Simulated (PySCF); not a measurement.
# Telling isomers of C$_{7}$H$_{8}$ClO$_{2}$P apart by NMR

PySCF calculation with GIAO PBE0/pcSseg-1 shieldings and coordinates at the GFN2-xTB level; a single conformation, no relativistic terms, no solvent model, rapidly exchanging positions averaged.

Referencing at the same level of theory: TMS for 1H (σ = 31.72 ppm), 13C (σ = 186.93 ppm). Splittings of carbon signals by F and P are missing where no couplings were computed. Where no couplings were computed, multiplicities follow the n + 1 count of equivalent neighbours, and m marks all less simple cases (inequivalent or close neighbours, rings, F or P nearby). Shifts are as computed. Against solution values, carbons near 30 ppm lie about +3 ppm off and those near 130 ppm about +5 ppm; carbons on Cl a further +6 ppm. Of 1211 compounds with measured shifts, 218 miss one by over three times the rms of a fit or turn the order of signals round; such compounds aren't used in these exercises. Carbons bonded to Cl come out too deshielded. OH and NH positions are gas-phase values without hydrogen bonding to other molecules.

(1) Tabulate the signals of `CCc1oc(C(C)=O)c(Cl)p1`, `C[P@@](=O)(O)c1ccc(Cl)cc1` and their relative energies.

(2) What is the quickest way to tell CCc1oc(C(C)=O)c(Cl)p1 from C[P@@](=O)(O)c1ccc(Cl)cc1?

Results:

(1) 
| SMILES | carbon types | δC | δH | E rel. (kcal/mol) |
| --- | --- | --- | --- | --- |
| CCc1oc(C(C)=O)c(Cl)p1 | 4×C 1×CH2 2×CH3 | 215.2, 188.2, 162.5, 158.9, 31.4, 30.7, 13.0 | 2.93 (m, 2H), 2.52 (s, 3H), 1.50 (t, 3H) | 52.5 |
| C[P@@](=O)(O)c1ccc(Cl)cc1 | 2×C 4×CH 1×CH3 | 150.1, 139.2, 137.2, 134.4, 21.5 | 7.97 (m, 2H), 7.68 (m, 2H), 2.67 (br s, 1H), 1.50 (m, 3H) | 0.0 |

Energies are electronic energies at PBE0/pcSseg-1 on these geometries, without zero-point or thermal terms, each for the one conformer computed, which needn't be the lowest.

(2) Count the carbon signals: 7 against 5. The first has a substituted aromatic carbon next to the ring oxygen (C) at 215.2 ppm, the second an aromatic CH at 137.2 ppm. Their most deshielded carbons lie at 215.2 and 150.1 ppm. In the proton spectra the most deshielded non-exchanging signals are 2.93 (m, 2H) and 7.97 (m, 2H).

Cost: of two timed runs behind this (PBE0/pcSseg-1 NMR shielding; inputs of 19 atoms), the shorter needed 2.5 min of wall time and the longer 2.9 min, on one thread (processor not recorded).
